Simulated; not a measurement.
Reaction (ligand exchange at the Al–O bond): `B[O][AlH][CH3]` + `N=C=O` → `[CH3][AlH][N]=C=O` + `BO`

Program: an electronic-structure code. Geometries: PBE0-D4/def2-TZVP. ΔE: electronic, gas phase. CCSD(T)/CBS adds triple-zeta CCSD(T) − MP2 to the extrapolated MP2 energy (def2 sets, frozen cores). This one scheme is used for every species. Functionals use def2-TZVPP. One conformer a species, not always the lowest.

`B[O][AlH][CH3]`:

Cartesian coordinates in Å:
```
B 1.727 0.124 -1.689
O 1.050 -0.037 -0.555
Al 0.191 -0.244 0.886
C -1.723 0.067 0.892
H 1.865 -0.809 -2.439
H 2.194 1.203 -1.957
H 1.049 -0.686 2.137
H -2.097 0.384 -0.084
H -1.992 0.836 1.625
H -2.264 -0.839 1.183
```

`N=C=O`:

Cartesian coordinates in Å:
```
N -0.028 0.685 0.342
C -0.009 -0.489 0.054
O -0.004 -1.641 -0.085
H 0.041 1.445 -0.311
```

`[CH3][AlH][N]=C=O`:

Cartesian coordinates in Å:
```
C -0.112 0.004 -1.679
Al 0.751 -0.386 0.011
N -0.082 0.098 1.504
C -0.626 0.414 2.519
O -1.161 0.723 3.510
H 0.521 -0.230 -2.538
H -1.038 -0.573 -1.780
H -0.396 1.059 -1.741
H 2.142 -1.109 0.195
```

`BO`:

Cartesian coordinates in Å:
```
B -0.316 0.274 -0.047
O 0.302 -0.829 0.420
H -1.443 0.453 0.311
H 0.254 1.029 -0.787
H 1.203 -0.926 0.103
```

Is it downhill or uphill in electronic energy at CCSD(T)/CBS, and by how much? (An estimate is asked.)

The program gave: Downhill: ΔE = -2.6 kcal/mol.

What do these levels give: LDA (SPW92), PBE-QIDH, CAM-B3LYP, RPA@PBE/def2-TZVPP, CCSD(T)/def2-TZVPP, MP2/CBS(def2)? (Estimate.)

The calculation gave: LDA (SPW92) -1.6, PBE-QIDH -3.4, CAM-B3LYP -1.9, RPA@PBE/def2-TZVPP -2.6, CCSD(T)/def2-TZVPP -2.9, MP2/CBS(def2) -3.0 kcal/mol.

Largest T1 diagnostic among the species: 0.018.

At CCSD(T), def2-SVP lies −1.8 kcal/mol from the extrapolated value and def2-TZVPP −0.3 kcal/mol. From r2SCAN to r2SCAN0 (25 % exact exchange), in def2-TZVPP and without D4, ΔE moves by −0.7 kcal/mol.

Wall-clock times of runs on species here (4 to 10 atoms): PBE0-D4/def2-TZVPP single point (4 runs), 0.65 to 3.3 s each; CCSD(T)/def2-SVP single point (4 runs), 0.3 to 3.1 s each; PBE0-D4/def2-TZVP relaxation (4 runs), 3.9 s to 1.7 min each; CCSD(T)/def2-TZVPP single point (4 runs), 2.5 to 82 s each; PBE0-D4/def2-TZVP vibrational analysis (4 runs), 13 s to 2.2 min each. They ran on 2 threads of Arm Neoverse V1 (where recorded). Some hosts were shared with other jobs. The program was a development build.
